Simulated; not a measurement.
Molecule: C₆H₁₂, charge 0, multiplicity 1. SMILES: C/C=C(\C)CC

Atoms: C1, C2, C3, C4, C5, C6, H7, H8, H9, H10, H11, H12, H13, H14, H15, H16, H17, H18. Bonds: C1-C2, C1-H7, C1-H8, C1-H9, C2-C3, C2-H10, C3-C4, C3-C5, C4-H11, C4-H12, C4-H13, C5-C6, C5-H14, C5-H15, C6-H16, C6-H17, C6-H18.

Optimised bond lengths (Å) and angles (degrees) at several levels: B3LYP-D3(BJ)/def2-TZVP with the program; PBE0/def2-TZVP with the program; wB97X-V/def2-TZVP with the program.

| coordinate | B3LYP-D3(BJ)/def2-TZVP | PBE0/def2-TZVP | wB97X-V/def2-TZVP |
|---|---|---|---|
| C1-C2 | 1.497 | 1.491 | 1.502 |
| C1-H7 | 1.094 | 1.095 | 1.096 |
| C1-H9 | 1.089 | 1.090 | 1.091 |
| C2-C3 | 1.335 | 1.334 | 1.334 |
| C2-H10 | 1.087 | 1.089 | 1.091 |
| C3-C4 | 1.504 | 1.498 | 1.508 |
| C3-C5 | 1.509 | 1.505 | 1.512 |
| C4-H13 | 1.093 | 1.095 | 1.096 |
| C2-C1-H7 | 110.7 | 110.7 | 110.4 |
| C2-C1-H8 | 110.8 | 110.8 | 110.7 |
